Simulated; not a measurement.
`CB[CH2][SbH][GaH][OH]` + HCl → `[OH][GaH][Cl]` + `CB[CH2][SbH2]`  (cleavage of the Ga–Sb bond)

Gas-phase electronic energies from the program, PBE0-D4/def2-TZVP geometries. CBS: MP2 limit from def2 TZ/QZ plus the TZ coupled-cluster correction, frozen cores. This one scheme is used for every species. DFT in def2-TZVPP. Elements past krypton have def2 core potentials. For Ga, Sb outer-core shells are correlated without core-valence functions, which leaves a few kJ/mol of doubt a bond. Scalar relativity is left out up to krypton. Each species was taken in one conformer, which may not be the lowest. Close contacts that the SMILES don't draw, and that count in the energies: H···Ga 2.02 Å in `CB[CH2][SbH][GaH][OH]`.

**Question.** Is it downhill or uphill in electronic energy at CCSD(T)/CBS, and by how much? (Best estimate.)

**Answer.** Computed: Downhill: ΔE = -5.2 kcal/mol.

**Question.** What do these levels give: r2SCAN-D4, MP2/def2-TZVPP, SCS-MP2/def2-TZVPP, MP2/def2-QZVPP, HF/CBS(def2), MP2/CBS(def2)? (Best estimate.)

**Answer.** Computed: r2SCAN-D4 -7.3, MP2/def2-TZVPP -4.3, SCS-MP2/def2-TZVPP -8.0, MP2/def2-QZVPP -3.5, HF/CBS(def2) -22.8, MP2/CBS(def2) -2.8 kcal/mol.

Largest T1 diagnostic among the species: 0.014.

From PBE to PBE0 (25 % exact exchange), in def2-TZVPP and without D4, ΔE moves by −1.2 kcal/mol. In def2-TZVPP, CCSD(T) changes the Hartree–Fock value by +15.9 kcal/mol (the triples alone add +2.3 kcal/mol) and MP2 changes it by +18.2 kcal/mol.

Wall-clock times of runs on species here (2 to 15 atoms): CCSD(T)/def2-QZVPP single point, 0.95 s on 2 threads; CCSD(T)/def2-TZVPP single point (4 runs), 0.25 s to 2.6 min each on 2 to 4 threads, plus one NVIDIA H100 GPU for one of the runs. They ran on AMD EPYC 7R13 or Intel Xeon Platinum 8488C (where recorded). Some hosts and some GPUs were shared with other jobs. The program was a development build.
